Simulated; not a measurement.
The numbers below are computed, except where a source is named.
Species: neutral hassium. Configuration: [Rn] 5f14 6d6 7s2.

Code: a radial shooting solver on a logarithmic mesh with Libxc functionals. Model: Dirac Kohn-Sham, PBE, spin-unpolarised, spherical densities, point nucleus; open shells fill j = l - 1/2 first.

Energy parts (eV):
part                       energy
total                 -1169137.05
kinetic                1633071.25
electron-nucleus      -3206071.99
Hartree                 421679.93
exchange-correlation    -17816.23

Orbitals (lengths in bohr, moments of r in powers of bohr; <r^-3> diverges for s and p1/2; r(max) is where P^2 peaks; r(90%) holds 90 % of the orbital's charge):
orbital,occ.,eigenvalue (eV),<1/r>,r(90%),r(max),<r^-3>
1s1/2,2,-174495.9,173.9,0.0198,0.005743,-
2s1/2,2,-34830.57,45.85,0.0692,0.03694,-
2p1/2,2,-33701.28,45.50,0.0589,0.02477,-
2p3/2,4,-24834.24,27.52,0.0759,0.03612,64330
3s1/2,2,-9223.316,16.13,0.169,0.1060,-
3p1/2,2,-8721.445,15.95,0.161,0.09702,-
3p3/2,4,-6594.348,11.16,0.193,0.1191,17170
3d3/2,4,-5874.631,11.06,0.171,0.09032,3103
3d5/2,6,-5496.544,10.30,0.179,0.09581,2132
4s1/2,2,-2572.379,6.859,0.350,0.2348,-
4p1/2,2,-2338.501,6.716,0.349,0.2298,-
4p3/2,4,-1741.567,5.085,0.407,0.2706,4943
4d3/2,4,-1395.569,4.917,0.405,0.2567,867.3
4d5/2,6,-1296.011,4.647,0.420,0.2674,575.4
4f5/2,6,-840.8968,4.427,0.405,0.2199,154.5
4f7/2,8,-812.0763,4.326,0.412,0.2244,140.9
5s1/2,2,-636.7322,3.143,0.686,0.4708,-
5p1/2,2,-536.4530,3.018,0.707,0.4777,-
5p3/2,4,-371.0982,2.387,0.826,0.5558,1360
5d3/2,4,-230.1539,2.177,0.899,0.5786,211.9
5d5/2,6,-206.4187,2.065,0.938,0.6014,137.4
6s1/2,2,-103.9916,1.354,1.45,0.9531,-
6p1/2,2,-70.7016,1.229,1.59,1.013,-
5f5/2,6,-44.0046,1.647,1.21,0.6646,25.00
6p3/2,4,-40.2162,0.9537,1.97,1.218,230.5
5f7/2,8,-39.5242,1.602,1.25,0.6783,22.27
7s1/2,2,-7.6145,0.4568,4.12,2.357,-
6d3/2,4,-5.9884,0.6513,3.12,1.547,17.88
6d5/2,2,-4.1221,0.5915,3.50,1.656,10.19

The highest occupied level is 6d5/2 at -4.122 eV. The density falls to 0.001 e/bohr^3 at r = 4.63 bohr. Summed over all electrons, <r^2> = 83.14 bohr^2, which gives a Langevin (diamagnetic) susceptibility term of -65.8 x 10^-6 cm^3/mol.

Run time: the run behind this took 0.32 s of wall time on one thread (processor not recorded).
